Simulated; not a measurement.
Reaction (cleavage of the B–Si bond): `BS[SiH2]BC` + HCl → `CBCl` + `BS[SiH3]`

Isolated molecules relaxed with PBE0-D4/def2-TZVP; ΔE leaves out vibrations. CBS: MP2 limit from def2 TZ/QZ plus the TZ coupled-cluster correction, frozen cores. This one scheme is used for every species. DFT in def2-TZVPP. B3LYP here is the variant with VWN-RPA as its local correlation; programs differ in this. Each species was taken in one conformer, which may not be the lowest.

`BS[SiH2]BC`:

```xyz
13

B    -0.676    0.073   -2.310
S    -0.979   -1.488   -1.529
Si    0.553   -1.483    0.023
B    -0.237   -0.150    1.301
C     0.180    1.341    1.370
H    -1.392    0.366   -3.218
H     0.206    0.794   -1.951
H     0.619   -2.882    0.521
H     1.855   -1.135   -0.605
H    -1.112   -0.551    2.018
H    -0.630    2.025    1.631
H     0.872    1.365    2.231
H     0.740    1.725    0.517
```

HCl:

Cartesian coordinates in Å:
```
Cl -0.231 0.105 0.587
H 0.231 -0.105 -0.587
```

`CBCl`:

Cartesian coordinates in Å:
```
C -0.651 0.252 0.178
B 0.743 -0.353 -0.119
Cl 1.730 0.220 -1.446
H -0.946 1.070 -0.479
H -0.686 0.594 1.219
H -1.404 -0.544 0.117
H 1.214 -1.238 0.530
```

`BS[SiH3]`:

Cartesian coordinates in Å:
```
B 1.020 0.330 -1.328
S 0.140 -1.113 -0.787
Si -0.787 -0.321 0.990
H 0.968 1.355 -0.717
H 1.662 0.227 -2.327
H -1.672 0.814 0.635
H 0.254 0.127 1.946
H -1.585 -1.419 1.589
```

(1) Is it downhill or uphill in electronic energy at CCSD(T)/CBS, and by how much? (Estimate.)

(2) What do these levels give: B2PLYP, r2SCAN, B3LYP, MP2/def2-TZVPP, HF/def2-QZVPP, MP2/def2-QZVPP? (Best estimate.)

Largest T1 diagnostic among the species: 0.014.

Answers

(1) Computed: Downhill: ΔE = -28.0 kcal/mol.

(2) The program gave: B2PLYP -30.0, r2SCAN -28.9, B3LYP -29.9, MP2/def2-TZVPP -29.9, HF/def2-QZVPP -32.5, MP2/def2-QZVPP -29.8 kcal/mol.

The D4 term adds +1.9 kcal/mol with B3LYP and +1.2 kcal/mol with PBE0; it sums over pairs of atoms, weighted by their polarisabilities, and B3LYP, whose exchange is more repulsive, gets the larger term. From PBE to PBE0 (25 % exact exchange), in def2-TZVPP and without D4, ΔE moves by −0.7 kcal/mol. In def2-TZVPP, CCSD(T) changes the Hartree–Fock value by +4.2 kcal/mol (the triples alone add +0.3 kcal/mol) and MP2 changes it by +2.6 kcal/mol.

Wall-clock times of runs on species here (2 to 13 atoms): CCSD(T)/def2-QZVPP single point, 0.95 s on 2 threads; PBE0-D4/def2-TZVPP single point (4 runs), 0.2 to 6.5 s each on 2 to 4 threads; MP2/def2-QZVPP single point (3 runs), 9 to 50 s each on 2 to 4 threads; PBE0-D4/def2-TZVP relaxation (4 runs), 0.65 s to 2 min each on 2 to 4 threads; CCSD(T)/def2-TZVPP single point (4 runs), 0.25 s to 5.5 min each on 2 to 4 threads; PBE0-D4/def2-TZVP vibrational analysis (3 runs), 1.5 to 72 s each on 2 threads. They ran on Arm Neoverse N1 or Arm Neoverse V1 (where recorded). Some hosts were shared, and the program was a development build.
